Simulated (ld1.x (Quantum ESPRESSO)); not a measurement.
# Logarithmic derivatives: Am (Z = 95), PAW

- Element: Am (Z = 95)
- Generator: ld1.x (Quantum ESPRESSO) 7.5
- Type: PAW
- Functional: PBE
- Relativity: scalar-relativistic
- Frozen core: [Xe] 4f14 5d10 5f7
- Valence charge: 10
- Reference configuration: 6s2 6p6 6d0.5 7s1.5 7p0
- Partial waves: 6s (bound): rcut 1.75, rcutus 2.05 bohr; 7s (bound): rcut 1.75, rcutus 2.05 bohr; 6p (bound): rcut 2.55, rcutus 2.90 bohr; 7p (bound, empty): rcut 2.55, rcutus 2.90 bohr; 6d (bound): rcut 4.15, rcutus 4.45 bohr; 6d channel at 0.85 Ry: rcut 4.15, rcutus 4.45 bohr; 6f channel at -0.05 Ry: rcut 3.75, rcutus 4.55 bohr; 6f channel at 1.2 Ry: rcut 3.75, rcutus 4.55 bohr
- Local potential: all-electron potential smoothed inside 1.60 bohr (lloc = -1)
- Core correction: Bessel-smoothed model core inside 1.95 bohr
- Augmentation charge: BESSEL, radius 1.55 bohr

The phase is arctan(r·u′/u) with u = r·R(r), unwrapped; energies in Ry, scanned from -6 to 5 Ry. A pole is an energy at which the radial function vanishes at the test radius. The pseudo phase is shifted by a multiple of π to meet the all-electron one at the reference energy, and phase errors are pseudo minus all-electron; the curves can meet again beyond the range given. Levels narrower than the energy grid can be missing from the lists of poles. Where the grid stepped over a known ghost or core level, its pole and its step of π were put in at the level’s energy.

A narrow feature of the pseudo curve, probably an extra level, lies near 0.26 Ry in the f channel; the grid steps over it, so the window and error are not given (n/a).

| channel | radius (bohr) | reference energy (Ry) | poles, all-electron | poles, pseudo | unbroken range about the reference energy with phases within 0.05 rad | phase error 1 Ry above the reference energy (rad) |
| --- | --- | --- | --- | --- | --- | --- |
| s | 4.96 | -0.28 | 0.01, 2.24 | -1.25, 0.01, 2.23 | -1.3 to 3.5 | -0.002 |
| p | 4.96 | -0.07 | 0.63, 3.15 | 0.56, 1.71 | -1.5 to 0.7 | -0.167 |
| d | 4.96 | -0.08 | 0.07, 1.72, 4.56 | 0.07, 1.61, 2.70 | below 1.8 | -0.001 |
| f | 4.96 | -0.05 | 1.33, 3.48 | -0.68, 1.33 | n/a | n/a |

Note: ghost state, extra bound levels that the all-electron valence spectrum of the same l lacks: s at -17.0 eV (p, f not tested). A true bound ghost makes a file unfit for plane-wave use. Its overlap operator is not positive definite in a basis up to 400 Ry (lowest eigenvalue p -0.32, f -0.36), so the file is unfit for use: the generalised eigenproblem breaks down once the basis is large enough, and its test numbers describe a broken file.

Phases in the d channel:

```csv
E (Ry),all-electron,pseudo
-6.00,1.488,1.488
-5.74,1.486,1.486
-5.48,1.484,1.484
-5.22,1.482,1.482
-4.96,1.480,1.480
-4.70,1.478,1.478
-4.44,1.475,1.475
-4.18,1.472,1.472
-3.92,1.468,1.468
-3.66,1.465,1.465
-3.40,1.461,1.461
-3.14,1.456,1.456
-2.88,1.451,1.451
-2.62,1.445,1.445
-2.36,1.438,1.438
-2.10,1.430,1.430
-1.84,1.420,1.420
-1.58,1.408,1.408
-1.32,1.392,1.391
-1.06,1.370,1.369
-0.80,1.335,1.335
-0.54,1.272,1.271
-0.28,1.064,1.062
-0.02,-1.331,-1.328
0.24,-1.759,-1.760
0.50,-2.046,-2.049
0.76,-3.317,-3.317
1.02,-4.374,-4.376
1.28,-4.582,-4.590
1.54,-4.670,-4.690
1.80,-4.728,-4.784
2.06,-4.779,-5.179
2.32,-4.839,-7.696
2.58,-4.943,-7.826
2.84,-5.273,-7.882
3.10,-7.022,-7.931
3.36,-7.590,-7.996
3.62,-7.718,-8.133
3.88,-7.776,-8.858
4.14,-7.813,-10.571
4.40,-7.840,-10.817
4.66,-7.863,-10.897
4.92,-7.885,-10.939
```

The phases are scanned on a grid, which can step over a narrow ghost, so a range of agreement may be shorter than given.

Run time: the calculation behind this took 1.7 s of wall time on one thread (processor not recorded).
